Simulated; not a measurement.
Th XXXIV, 57 electrons, occupied as [Kr] 4d10 4f11.

Calculated with a radial shooting solver on a logarithmic mesh with Libxc functionals: scalar-relativistic Kohn-Sham, r2SCAN, spin-polarised, spherical densities, finite nucleus; open shells are filled with parallel spins first (spin-orbit coupling, left out, can overturn this in heavy ions); meta-GGA in the generalised Kohn-Sham scheme; Fermi nuclear charge, rms radius 5.7848 fm.

Energy parts (eV):
| part | energy |
|---|---|
| total | -704615.56 |
| kinetic | 822532.45 |
| electron-nucleus | -1715186.83 |
| Hartree | 199256.61 |
| exchange-correlation | -11217.79 |

Orbitals (lengths in bohr, moments of r in powers of bohr; <r^-3> diverges for s and p1/2):
\begin{tabular}{lrrrrr}
orbital & occ. & eigenvalue (eV) & <r^2> & <r^-3> & <r> \\ \hline
1s down & 1 & -111120.7 & 0.0002786 & - & 0.01410 \\
1s up & 1 & -111120.7 & 0.0002786 & - & 0.01410 \\
2s up & 1 & -21511.65 & 0.004170 & - & 0.05920 \\
2s down & 1 & -21511.58 & 0.004170 & - & 0.05920 \\
2p up & 3 & -18185.48 & 0.003687 & 43340 & 0.05484 \\
2p down & 3 & -18185.39 & 0.003687 & 43340 & 0.05484 \\
3s up & 1 & -6187.599 & 0.02659 & - & 0.1524 \\
3s down & 1 & -6182.385 & 0.02656 & - & 0.1523 \\
3p up & 3 & -5254.037 & 0.02825 & 10490 & 0.1560 \\
3p down & 3 & -5248.578 & 0.02821 & 10510 & 0.1559 \\
3d up & 5 & -4415.646 & 0.02348 & 1186 & 0.1418 \\
3d down & 5 & -4411.492 & 0.02343 & 1189 & 0.1417 \\
4s up & 1 & -2296.124 & 0.1193 & - & 0.3255 \\
4s down & 1 & -2288.915 & 0.1195 & - & 0.3258 \\
4p up & 3 & -1981.375 & 0.1358 & 2886 & 0.3463 \\
4p down & 3 & -1974.704 & 0.1361 & 2874 & 0.3467 \\
4d up & 5 & -1656.660 & 0.1438 & 305.3 & 0.3544 \\
4d down & 5 & -1649.914 & 0.1442 & 303.7 & 0.3549 \\
4f up & 7 & -1317.875 & 0.1334 & 70.89 & 0.3405 \\
4f down & 4 & -1309.996 & 0.1341 & 70.65 & 0.3414 \\
\end{tabular}

The highest occupied level is 4f down at -1310.0 eV. Spin moment in Bohr magnetons: 3. The electron density at the nucleus is 5.716e+06 e/bohr^3 (large components only).

Run time: the calculation behind this needed 0.13 s of wall time on one thread (processor not recorded).
